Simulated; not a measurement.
Cost and result up the ladder for Mo2(Me)6 (C6H18Mo2) (26 atoms). The state is a singlet with charge 0. Geometry: r2SCAN-D4/def2-SVP.

```
atom   x (Å)   y (Å)   z (Å)
 Mo1  -1.059   0.216   0.233
  C2  -1.135   2.308   0.383
  C3  -2.113  -0.566  -1.405
  C4  -1.403  -0.796   2.039
 Mo5   1.059  -0.215  -0.233
  C6   0.992  -1.144  -2.114
  C7   1.681  -1.472   1.329
  C8   1.979   1.671  -0.233
  H9  -0.975   2.722  -0.632
 H10  -0.379   2.763   1.046
 H11  -2.147   2.601   0.726
 H12  -1.754  -0.231  -2.393
 H13  -3.183  -0.301  -1.294
 H14  -2.019  -1.669  -1.377
 H15  -1.121  -1.864   2.033
 H16  -2.477  -0.704   2.295
 H17  -0.808  -0.304   2.833
 H18   0.295  -1.997  -2.189
 H19   2.013  -1.482  -2.376
 H20   0.669  -0.389  -2.857
 H21   2.767  -1.662   1.218
 H22   1.143  -2.435   1.233
 H23   1.481  -1.084   2.343
 H24   1.983   2.042   0.811
 H25   1.483   2.439  -0.851
 H26   3.028   1.552  -0.568
```

The program on 4 threads of Arm Neoverse V1 on a shared host. Times are rough, and most runs start from the orbitals of an earlier one. No level here is sound enough to serve as a yardstick. Binding counts from free atoms at the same level (Mo septet, C triplet, H doublet; other spins of the atoms weren't run), without zero-point energy or a counterpoise term.

In the def2 sets Mo takes a core potential; there is no spin–orbit coupling.

Run but left out: MP2/def2-TZVP (restricted singlet, unstable towards broken spin symmetry).

| level | functions | wall time |
| --- | --- | --- |
| PBE-D4/def2-SVP | 236 | 6 s |
| PBE0-D4/def2-SVP | 236 | 8 s |
| PBE-D4/def2-TZVP | 374 | 9 s |
| r2SCAN-D4/def2-TZVP | 374 | 16 s |
| PBE0-D4/def2-TZVP (with forces) | 374 | 23 s |
| B97M-V/def2-TZVP | 374 | 36 s |
| ωB97X-V/def2-TZVP | 374 | 43 s |

Q: Estimate what each level gives for the binding energy per atom (eV).

A: 
```json
{"level": "PBE-D4/def2-SVP", "binding energy per atom (eV)": "3.88", "remarks": "restricted SCF unstable in HF"}
{"level": "PBE0-D4/def2-SVP", "binding energy per atom (eV)": "3.76", "remarks": "restricted SCF unstable in HF"}
{"level": "PBE-D4/def2-TZVP", "binding energy per atom (eV)": "3.87", "remarks": "restricted SCF unstable in HF"}
{"level": "r2SCAN-D4/def2-TZVP", "binding energy per atom (eV)": "3.76", "remarks": "restricted SCF unstable in HF"}
{"level": "PBE0-D4/def2-TZVP (with forces)", "binding energy per atom (eV)": "3.74", "remarks": "restricted SCF unstable in HF"}
{"level": "B97M-V/def2-TZVP", "binding energy per atom (eV)": "3.73", "remarks": "restricted SCF unstable in HF"}
{"level": "ωB97X-V/def2-TZVP", "binding energy per atom (eV)": "3.76", "remarks": "restricted SCF unstable in HF"}
```
